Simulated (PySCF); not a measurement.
The aim was a calculation of HISSn (SMILES [SH][Sn][I]), singlet, geometry from GFN2-xTB (such geometries of metal compounds can be far from the true shape) (core potentials on I, Sn) with PySCF with PBE/def2-SVP.

Input for PySCF:
```python
from pyscf import gto, scf, dft

mol = gto.Mole()
mol.atom = '''
    Sn    0.15992692   -1.07544559    0.45459787
    I     0.57075440    1.45152827   -0.42814827
    S    -2.24153337   -1.28771573   -0.02400241
    H    -2.38179503   -2.55526768    0.34600326
'''
mol.basis = 'def2-svp'
mol.ecp = {'I': 'def2-svp', 'Sn': 'def2-svp'}
mol.verbose = 3
mol.build()

mf = dft.RKS(mol)
mf.xc = ',pbe'
mf.kernel()
```

Output, abridged:

```
converged SCF energy = -848.399364646752
```

### Question
What went wrong, and how is it mended?

### Answer
A comma was put ahead of the name, which keeps the correlation part alone. The run ends without an error, but with the wrong result: -848.39936 Eh against -910.57377 Eh for the correct input (62.17 Eh). Signs: functional in use ,pbe in place of pbe. Mend: 'pbe'.
```diff
 mf = dft.RKS(mol)
-mf.xc = ',pbe'
+mf.xc = 'pbe'
 mf.kernel()
```
